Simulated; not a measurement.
Program: an electronic-structure code.

input.yaml

```yaml
crystal:
  periodic: [false, false, false]
  atoms:
    - { symbol: B, position_ang: [-0.066247, -0.044619, 0.049846] }
    - { symbol: "N", position_ang: [0.001158, -0.354833, 1.448014] }
    - { symbol: H, position_ang: [-0.856234, -0.353259, 2.042468] }
    - { symbol: H, position_ang: [0.765642, 0.125892, 1.956686] }
    - { symbol: F, position_ang: [1.022593, 0.469682, -0.59875] }
    - { symbol: "N", position_ang: [-1.339352, -0.086819, -0.604614] }
    - { symbol: H, position_ang: [-2.07127, -0.742263, -0.33804] }
    - { symbol: H, position_ang: [-1.532608, 0.243856, -1.489987] }
basis:
  gaussian: { orbitals: "6-31G*" }
hamiltonian:
  xc: b3lyp
md:
  timestep: 0.5
  n_steps: 25
  ensemble: nvt_langevin
  temperature: 500.0
  initial_velocities: maxwell_boltzmann
  seed: 86402
  friction: 0.01
  dt: 0.5
```

Run as:

```bash
$ dft run input.yaml --threads 1 --pin off --max-ram 2048MiB --backend cpu --events-out ev --progress --plain --runs-dir out
```

Question: What happens when this is run?

Answer: The input was rejected before any iteration.

```
Error: YAML parse error: error: line 24 column 3: unknown field `dt`, expected one of timestep, n_steps, ensemble, temperature, temperature_schedule, friction, pressure, stress_2d, fix_cell, beads, quantum_up_to, nose_hoover, initial_velocities, initial_site_velocities, seed, constraints, density_extrapolation, masses
  --> <input>:24:3
   |
22 |   seed: 86402
23 |   friction: 0.01
24 |   dt: 0.5
   |   ^ unknown field `dt`, expected one of timestep, n_steps, ensemble, temperature, temperature_schedule, friction, pressure, stress_2d, fix_cell, beads, quantum_up_to, nose_hoover, initial_velocities, initial_site_velocities, seed, constraints, density_extrapolation, masses
```

The B3LYP/6-31G* dynamics run behind this (8 atoms in its input) lasted 0.02 s of wall time on one thread of Arm Neoverse V1. The host was shared, so the time is rough. The program was a development build.
